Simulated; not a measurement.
Species: C2H9BN, net charge 1, singlet state. It need not be the lowest isomer of its formula. 
Coordinates optimised at B3LYP-D3(BJ)/def2-TZVP:
SMILES: CB(C)[NH3+]
```xyz
13

B      0.0328    -0.1259    -0.0047
C      1.5423    -0.3902     0.0914
C     -1.1342    -1.1075    -0.1851
N     -0.3844     1.4055     0.0897
H      1.8909    -0.1342     1.1033
H      1.8086    -1.4298    -0.0898
H      2.1269     0.2458    -0.5833
H     -2.1388    -0.7207    -0.0089
H     -1.0987    -1.4681    -1.2246
H     -0.9843    -2.0067     0.4185
H     -0.9580     1.6764    -0.7147
H     -0.9745     1.5640     0.9124
H      0.4061     2.0507     0.1442
```
Charge +1, spin multiplicity 1.

Basis-set convergence of Hartree-Fock and CCSD(T) correlation energies (hartree) with the program. Correlated levels leave the core frozen unless marked. Spin-orbit coupling is left out. Non-relativistic.

```
basis    functions       E(HF)  E(corr, CCSD(T))  rough core time
-------  ---------  ----------  ----------------  ---------------
cc-pVDZ        101  -159.94165          -0.61497       under 20 s
cc-pVTZ        246           …                 …            4 min
```

Q: What belongs in the gaps?

A: 
- cc-pVTZ, E(HF): -159.98896
- cc-pVTZ, E(corr, CCSD(T)): -0.74083
